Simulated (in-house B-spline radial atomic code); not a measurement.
Configurations of the neptunium ion Np⁷⁺, with energies counted from [Xe] 4f14 5d10 5f1 6s2 6p5. All numbers are computed (Dirac-Hartree-Fock, average of configuration; Fermi nucleus of rms radius 5.74355 fm) with an all-electron radial atomic-structure program (B-spline basis), not measured. Energies include first-order Breit, QED and recoil terms.

Occupations are held fixed; configurations that lie above the ionisation limit could autoionise.

| configuration | E - E(ref) (eV) | highest orbital | its <r> (bohr) |
| --- | --- | --- | --- |
| [Xe] 4f14 5d10 6s2 6p6 | -14.157 | 6p3/2 | 1.605 |
| [Xe] 4f14 5d10 6s2 6p5 6f1 | 49.605 | 6f7/2 | 2.86 |
| [Xe] 4f14 5d10 6s2 6p5 7f1 | 65.67 | 7f7/2 | 4.749 |
| [Xe] 4f14 5d10 6s2 6p5 9s1 | 68.989 | 9s1/2 | 6.152 |
| [Xe] 4f14 5d10 6s2 6p5 10f1 | 83.461 | 10f7/2 | 12.57 |
| [Xe] 4f14 5d10 5f1 6s2 6p4 9d1 | 88.234 | 9d5/2 | 7.89 |
| [Xe] 4f14 5d9 5f1 6s2 6p5 8s1 | 167.01 | 8s1/2 | 4.176 |
| [Xe] 4f14 5d9 5f1 6s2 6p5 10g1 | 197.57 | 10g7/2 | 16.3 |

Order these further configurations by energy, lowest first.
A. [Xe] 4f14 5d10 5f1 6s2 6p4 6g1
B. [Xe] 4f14 5d10 6s2 6p5 7d1
C. [Xe] 4f14 5d9 5f1 6s2 6p5 9g1
D. [Xe] 4f14 5d10 6s2 6p5 6g1
E. [Xe] 4f14 5d10 5f1 6s2 6p4 9s1

B (53.218 eV), D (69.925 eV), E (81.6 eV), A (82.581 eV), C (195.35 eV).

How far above the reference does [Xe] 4f14 5d10 5f1 6s2 6p4 7g1 lie?

89.38 eV; its least bound orbital is 7g7/2 with <r> = 7.225 bohr.

How far above the reference does [Xe] 4f14 5d10 5f1 6s2 6p4 8s1 lie?

68.795 eV; its least bound orbital is 8s1/2 with <r> = 4.206 bohr.

How far above the reference does [Xe] 4f14 5d10 5f1 5g1 6s2 6p4 lie?

71.742 eV; its least bound orbital is 5g7/2 with <r> = 3.044 bohr.

Is the reference the lowest configuration at this level of theory?

No: [Xe] 4f14 5d10 6s2 6p6 lies 14.16 eV lower. Averages of configurations without correlation can order differently from the measured ground levels.

Run times: 18 timed runs behind this took 1.1 to 1.9 s of wall time each (median 1.5 s), on one thread (processor not recorded).
